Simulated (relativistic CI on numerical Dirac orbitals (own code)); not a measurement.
## Radial parameters of Mt9+

These numbers are calculated, not measured: Dirac-Coulomb-Breit CI, separate exchange-only KLI orbitals for each configuration, a model potential for QED, unscaled Slater integrals (own radial code, finite nucleus).

Slater integrals F^k, G^k are unscaled and averaged over j, outside the closed core [Xe] 4f14 5d10; ζ comes from projecting the Hamiltonian with its Breit term on Σ l·s of the shell.

- 5f14 6s2 6p5 6d: ζ(6p) = 207980, F^2(6p,6d) = 75223, G^1(6p,6d) = 83566, G^3(6p,6d) = 53916, ζ(6d) = 12195 cm⁻¹; <r>(6p) = 1.171, <r^2>(6p) = 1.532, <r>(6d) = 1.48, <r^2>(6d) = 2.441 (bohr units).
- 5f13 6s2 6p6 6d: ζ(5f) = 11152, F^2(5f,6d) = 55642, F^4(5f,6d) = 29417, G^1(5f,6d) = 19929, G^3(5f,6d) = 18477, G^5(5f,6d) = 15122, ζ(6d) = 12326 cm⁻¹; <r>(5f) = 0.7559, <r^2>(5f) = 0.662, <r>(6d) = 1.467, <r^2>(6d) = 2.397 (bohr units).
- 5f14 6s2 6p5 6f: ζ(6p) = 210800, F^2(6p,6f) = 43328, G^2(6p,6f) = 21281, G^4(6p,6f) = 15387, ζ(6f) = 1017.8 cm⁻¹; <r>(6p) = 1.166, <r^2>(6p) = 1.52, <r>(6f) = 2.079, <r^2>(6f) = 4.824 (bohr units).

In this model ζ of a weakly bound d, f or g electron outside closed shells comes out too small, for d by up to a factor of two or three and at times with the wrong sign; that of an outer p electron is too small as well.

Averages of the first 10 configurations, taken without configuration mixing, which lowers the lowest level and can move excited configurations by several eV; other configurations of the list can lie among them:

```tsv
Configuration	Parity	States	Average energy above the lowest level (eV)
5f14 6s2 6p6	even	1	0.0
5f14 6s2 6p5 6d	odd	60	59.9
5f13 6s2 6p6 6d	odd	140	60.2
5f14 6s2 6p5 6f	even	84	105.5
5f13 6s2 6p6 7s	odd	28	74.3
5f14 6s2 6p5 7s	odd	12	73.1
5f14 6s 6p6 6d	even	20	125.5
5f13 6s2 6p6 5g	odd	252	126.2
5f14 6s2 6p5 6g	odd	108	141.2
5f13 6s2 6p6 7p	even	84	94.1
```

Timing: the run behind this took 2.2 s (wall time) on one thread of Intel Xeon Platinum 8375C (Ice Lake). The host was shared with other jobs, which can slow a run.
